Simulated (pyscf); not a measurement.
**H₃Si–SiH₂–GeH₂–SiH₃, singlet**

Gas-phase minimum from PySCF at ωB97X-D3(BJ)/def2-SVP, one conformer. 

```
Ge
H 1 1.5393
H 1 1.5393 2 107.70
Si 1 2.3667 2 110.29 3 -120.40
H 4 1.4921 1 111.65 2 59.47
H 4 1.4925 5 109.01 1 120.74
H 4 1.4925 5 109.00 6 118.53
Si 1 2.3681 2 109.32 3 118.68
H 8 1.4944 1 109.09 2 -179.70
H 8 1.4944 9 108.33 1 118.63
Si 8 2.3323 9 110.31 10 120.82
H 11 1.4927 8 111.83 9 -59.75
H 11 1.4931 12 108.94 8 120.81
H 11 1.4931 12 108.94 13 118.36
```

Properties at ωB97X-D3(BJ)/def2-SVP:

```json
{
  "harmonic_wavenumbers_unscaled": "25, 55, 88, 99, 106, 300, 341, 344, 383, 450, 465, 476, 540, 566, 646, 668, 726, 749, 876, 891, 905, 933, 954, 956, 956, 957, 2164, 2166, 2227, 2235, 2242, 2245, 2251, 2252, 2253, 2254 cm⁻¹",
  "zero_point_energy": "52.5 kcal/mol",
  "rotational_symmetry_number": "1",
  "Entropy of this conformer at 298 K and 1 atm, rigid rotor and harmonic oscillator, modes under 100 cm⁻¹ raised to 100": "409.5 J/(mol K)",
  "dipole_moment": "0.05 D"
}
```

Single-point totals, which compare only within one level:

| level | total energy (hartree) |
|---|---|
| ωB97X-D3(BJ)/def2-TZVP | -2951.57587 |
| PBE/def2-TZVP | -2950.72414 |
| r²SCAN/def2-TZVP | -2951.41930 |
| B3LYP-D3(BJ)/def2-TZVP | -2951.65856 |
| PBE0-D3(BJ)/def2-TZVP | -2950.88980 |
| M06-2X/def2-TZVP | -2951.42403 |
| ωB97M-D3(BJ)/def2-TZVP | -2951.65124 |

The lowest mode is so soft that the shape along it may change with the basis. Soft torsions are taken as harmonic, which can shift the entropy by several J/(mol K). Elements up to Kr have no core potential and no relativistic terms here.
